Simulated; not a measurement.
Coupled-cluster diagnostics for Al(NHMe2)H3 (C₂H₁₀AlN).

Geometry of the singlet (r2SCAN-D4/def2-SVP):

```tsv
atom	x (Å)	y (Å)	z (Å)
Al1	0.936	0.520	1.486
N2	-0.305	-0.318	0.065
C3	0.463	-1.031	-0.972
C4	-1.215	0.688	-0.511
H5	-0.867	-1.004	0.578
H6	1.095	-1.794	-0.498
H7	1.117	-0.309	-1.483
H8	-0.201	-1.505	-1.715
H9	-1.912	0.237	-1.238
H10	-1.783	1.171	0.297
H11	-0.614	1.457	-1.017
H12	1.748	-0.789	1.950
H13	-0.170	1.097	2.502
H14	1.709	1.579	0.554
```

Correlated methods freeze 8 core orbitals.

(1) Estimate the CCSD(T) correlation energy, the shares of MP2 and (T), T1 and the reference's ⟨S²⟩ for: charge 0, singlet, own geometry in def2-TZVP; and the rough time on 4 threads of Arm Neoverse V2 on a shared host.

Answers

(1) 
| state | basis | correlation (eV) | MP2 share (%) | (T) share (%) | T1 | ⟨S²⟩ (pure) | wall time |
| --- | --- | --- | --- | --- | --- | --- | --- |
| charge 0, singlet, own geometry | def2-TZVP | -20.060 | 88.5 | 3.3 | 0.009 | 0.00 (0.00) | 32 s |
Customary marks for T1 are 0.02 (closed shells), 0.045 (open shells) and about 0.05 (3d metals). T1 stays under 0.02 throughout.
